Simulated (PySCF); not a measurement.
Isomers of C3H5ClOSi, one GFN2-xTB conformer each. Single-point energies are computed at PBE0/pcSseg-1 (PySCF, gas phase, no added dispersion term), electronic only.

```tsv
SMILES	GFN2-xTB relative energy (kJ/mol)
O=C([SiH3])/C=C\Cl	53.5
O=C(Cl)/C=C/[SiH3]	0.0
```

Conformers: `[O:1]=[C:2]([SiH3:3])/[CH:4]=[CH:5]\[Cl:6]` with O1–C2–C4–C5 179°; `[O:1]=[C:2]([Cl:3])/[CH:4]=[CH:5]/[SiH3:6]` with O1–C2–C4–C5 0°.

Question: What does PBE0/pcSseg-1 give for the same structures?

Answer: 
```json
{"SMILES": "O=C(Cl)/C=C/[SiH3]", "PBE0/pcSseg-1 E (Eh)": "-941.67398", "PBE0/pcSseg-1 (kJ/mol)": "0.0", "GFN2-xTB (kJ/mol)": "0.0", "point group": "Cs"}
{"SMILES": "O=C([SiH3])/C=C\\Cl", "PBE0/pcSseg-1 E (Eh)": "-941.64492", "PBE0/pcSseg-1 (kJ/mol)": "76.3", "GFN2-xTB (kJ/mol)": "53.5", "point group": "Cs"}
```

Both levels put the same isomer lowest. 

Question: Which frontier levels, dipoles and rotational constants go with these structures?

Answer: 
```json
{"SMILES": "O=C(Cl)/C=C/[SiH3]", "HOMO (eV, PBE0/pcSseg-1)": "-8.61", "LUMO (eV)": "-2.57", "dipole (D)": "3.43", "A, B, C (MHz)": "6538, 874.1, 777.9"}
{"SMILES": "O=C([SiH3])/C=C\\Cl", "HOMO (eV, PBE0/pcSseg-1)": "-7.14", "LUMO (eV)": "-2.26", "dipole (D)": "2.74", "A, B, C (MHz)": "3506, 1735, 1177"}
```

Of two timed runs behind this (PBE0/pcSseg-1 NMR shielding; inputs of 11 atoms), the shorter took 43 s of wall time and the longer 45 s, on one thread of Intel Xeon at 2.5 GHz (where recorded). Some hosts were shared with other jobs.
